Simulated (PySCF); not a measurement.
Compound: In(OCMe2)Cl3, C3H6Cl3InO.
Bonds: In1–O2, In1–Cl12, In1–Cl13, In1–Cl14, O2–C3, C3–C4, C3–C5. Hydrogens: H6, H7, H8 on C4; H9, H10, H11 on C5.

The closed-shell ground state was solved at several levels (PySCF, density fitting, gas phase). Geometry: PBE0-D3(BJ)/def2-SVP, one conformer, isolated molecule. Atoms past krypton carry effective core potentials; spin–orbit coupling is left out.

```json
{"level": "PBE0/pcSseg-1 (def2-TZVP on In)", "basis functions": "220", "HOMO (eV)": "-8.70", "LUMO (eV)": "-2.38", "gap (eV)": "6.32", "dipole (D)": "7.46"}
{"level": "wB97X-D/pcSseg-1 (def2-TZVP on In)", "basis functions": "220", "HOMO (eV)": "-10.63", "LUMO (eV)": "-0.54", "gap (eV)": "10.09", "dipole (D)": "7.57"}
```

(1) Estimate the row for wB97X-D/def2-SVPD, a basis of 244 functions; the other rows only guide the guess.

(2) Over all these levels, which gives the widest orbital gap and which the narrowest?

(3) How far do the dipole and the HOMO energy spread over the levels?

## Answers

(1) HOMO -10.60 eV, LUMO -0.55 eV, gap 10.05 eV, dipole 7.49 D.

(2) wB97X-D/pcSseg-1 (def2-TZVP on In) (range-separated hybrid) has the widest, 10.09 eV, and PBE0/pcSseg-1 (def2-TZVP on In) (global hybrid, 25 % exact exchange) the narrowest, 6.32 eV. The two share the basis. From the narrowest to the widest the HOMO moves by -1.93 eV and the LUMO by +1.84 eV.

(3) The dipole runs from 7.46 to 7.57 D (mean 7.51 D) and the HOMO from -10.63 to -8.70 eV.

Wall-clock times with 14 atoms in the input: PBE0/pcSseg-1 In:def2-TZVP NMR shielding, 2.3 min; wB97X-D/pcSseg-1 In:def2-TZVP NMR shielding, 2.7 min; TDDFT wB97X-D/def2-SVPD, 23 min. They ran on one thread of Intel Xeon at 2.5 GHz. Each time covers all that its run computed. The hosts were shared with other jobs.
